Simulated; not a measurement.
The numbers below are computed, except where a source is named.
All-electron atom: the radium ion Ra2.625+ in [He] 2s2 2p(up 3, down 2.375) 3s2 3p6 3d10 4s2 4p6 4d10 4f14 5s2 5p6 5d10 6s2 6p6 (fractional occupations, a model configuration).

Code: a radial shooting solver on a logarithmic mesh with Libxc functionals. Model: scalar-relativistic Kohn-Sham, BLYP, spin-polarised, spherical densities, finite nucleus; Fermi nuclear charge, rms radius 5.7211 fm.

Energy parts (eV):
part                       energy
total                  -669167.04
kinetic                 773453.62
electron-nucleus      -1681053.54
Hartree                 250120.08
exchange-correlation    -11687.19

Orbitals (lengths in bohr, moments of r in powers of bohr; r(max) is where P^2 peaks):
| orbital | occ. | eigenvalue (eV) | r(max) | <r> |
|---|---|---|---|---|
| 1s up | 1 | -104426.6 | 0.008785 | 0.01456 |
| 1s down | 1 | -104416.5 | 0.008784 | 0.01456 |
| 2s up | 1 | -19337.13 | 0.05158 | 0.06106 |
| 2s down | 1 | -19322.90 | 0.05158 | 0.06108 |
| 2p up | 3 | -16345.82 | 0.04352 | 0.05620 |
| 2p down | 2.375 | -16329.29 | 0.04353 | 0.05623 |
| 3s up | 1 | -4834.679 | 0.1453 | 0.1571 |
| 3s down | 1 | -4832.660 | 0.1453 | 0.1572 |
| 3p up | 3 | -3990.558 | 0.1468 | 0.1601 |
| 3p down | 3 | -3988.317 | 0.1468 | 0.1602 |
| 3d up | 5 | -3210.183 | 0.1194 | 0.1450 |
| 3d down | 5 | -3207.814 | 0.1195 | 0.1451 |
| 4s up | 1 | -1208.838 | 0.3241 | 0.3418 |
| 4s down | 1 | -1208.316 | 0.3241 | 0.3419 |
| 4p up | 3 | -931.2051 | 0.3438 | 0.3658 |
| 4p down | 3 | -930.6547 | 0.3439 | 0.3659 |
| 4d up | 5 | -634.2051 | 0.3467 | 0.3799 |
| 4d down | 5 | -633.6423 | 0.3468 | 0.3801 |
| 4f up | 7 | -309.6749 | 0.3038 | 0.3815 |
| 4f down | 7 | -309.6499 | 0.3038 | 0.3816 |
| 5s up | 1 | -270.5464 | 0.6825 | 0.7239 |
| 5s down | 1 | -270.4175 | 0.6826 | 0.7240 |
| 5p up | 3 | -186.6529 | 0.7562 | 0.8140 |
| 5p down | 3 | -186.5293 | 0.7565 | 0.8142 |
| 5d up | 5 | -94.2983 | 0.8652 | 0.9722 |
| 5d down | 5 | -94.2004 | 0.8656 | 0.9727 |
| 6s up | 1 | -55.8199 | 1.486 | 1.624 |
| 6s down | 1 | -55.7977 | 1.486 | 1.625 |
| 6p up | 3 | -36.1284 | 1.770 | 1.978 |
| 6p down | 3 | -36.1108 | 1.771 | 1.979 |

The highest occupied level is 6p down at -36.111 eV. The density falls to 0.001 e/bohr^3 at r = 3.79 bohr. Spin moment in Bohr magnetons: 0.625.

Cost: the run behind this took 0.21 s of wall time on one thread (processor not recorded).
